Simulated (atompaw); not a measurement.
# Pseudopotential generation for tin (Sn): PAW (atompaw), PBEsol, scalar-relativistic.

| Property | Result |
| --- | --- |
| Element | tin (Sn) |
| Generator | atompaw 4.2.0.5 |
| Type | PAW |
| Functional | PBEsol |
| Relativity | scalar-relativistic |
| Frozen core | [Kr] 4d10 |
| Valence charge | 4 |
| Reference configuration | 5s2 5p2 |
| Partial waves | 5s (bound): rc 2.75 bohr; 5s channel at -0.45 Ry: rc 2.75 bohr; 5p (bound): rc 2.75 bohr; 5p channel at 2.15 Ry: rc 2.75 bohr; 5d channel at 0.35 Ry: rc 2.50 bohr; 5d channel at 1.2 Ry: rc 2.50 bohr |
| Local potential | troulliermartins scheme with l = 3 at 0 Ry, radius 1.85 bohr |
| Core correction | smooth core density matched at 1.95 bohr |
| Augmentation charge | sinc compensation charge, radius 2.55 bohr; PAW radius 2.75 bohr; waves and projectors: custom polynom gramschmidtortho |

All-electron outer shells of the reference configuration (PBEsol, scalar-relativistic, ld1.x):

| shell | level (eV) | outermost node (bohr) | outermost maximum (bohr) |
| --- | --- | --- | --- |
| 4p | -89.56 | 0.41 | 0.79 |
| 4d | -25.79 | 0.39 | 0.88 |
| 5s | -10.59 | 0.98 | 2.01 |
| 5p | -3.71 | 1.09 | 2.55 |

Is a potential produced?

No. atompaw 4.2.0.5 stopped with "atompaw: The overlap operator has at least one negative eigenvalue!": the overlap operator built from these waves and projectors is not positive definite.

Run time: the atompaw run behind this lasted 3.3 s of wall time on one thread (processor not recorded).
